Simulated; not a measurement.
Sc7+, configuration [He] 2s2 2p5 3s2 3p2 3d1 (not the ground configuration).

Method: non-relativistic Kohn-Sham, LDA (Slater exchange, Perdew-Wang correlation), spin-polarised, spherical densities, point nucleus; open shells are filled with parallel spins first; computed with a radial shooting solver on a logarithmic mesh with Libxc functionals.

Energy parts (hartree):
total: -726.31336
kinetic: 725.45089
electron-nucleus: -1643.65625
Hartree: 223.60279
exchange-correlation: -31.71080

Orbitals (lengths in bohr, moments of r in powers of bohr; <r^-3> diverges for s and p1/2; r(max) is where P^2 peaks):
| orbital | occ. | eigenvalue (hartree) | <r^-3> | r(max) |
|---|---|---|---|---|
| 1s up | 1 | -167.5870 | - | 0.04846 |
| 1s down | 1 | -167.4203 | - | 0.04844 |
| 2s up | 1 | -23.43600 | - | 0.2826 |
| 2s down | 1 | -23.18137 | - | 0.2830 |
| 2p up | 3 | -20.67560 | 231.5 | 0.2283 |
| 2p down | 2 | -20.38652 | 230.5 | 0.2289 |
| 3s up | 1 | -6.50375 | - | 0.8558 |
| 3s down | 1 | -6.25960 | - | 0.8605 |
| 3p up | 2 | -5.69150 | 38.02 | 0.8541 |
| 3p down | 0 | -5.44913 | 37.01 | 0.8608 |
| 3d up | 1 | -4.42251 | 4.477 | 0.7674 |
| 3d down | 0 | -4.19233 | 4.344 | 0.7737 |

The highest occupied level is 3d up at -120.34 eV. The configuration is held as typed, so some empty levels lie below it. The spin density at the nucleus is -0.869 e/bohr^3 (1s -3.167, 2s 1.152, 3s 1.146), a Fermi contact field of -45.6 T. Summed over all electrons, <r^2> = 5.999 bohr^2, which gives a Langevin (diamagnetic) susceptibility term of -4.75 x 10^-6 cm^3/mol. The density falls to 0.001 e/bohr^3 at r = 2.24 bohr.

Timing: the calculation behind this took 4.2 s (wall time) on one thread (processor not recorded).
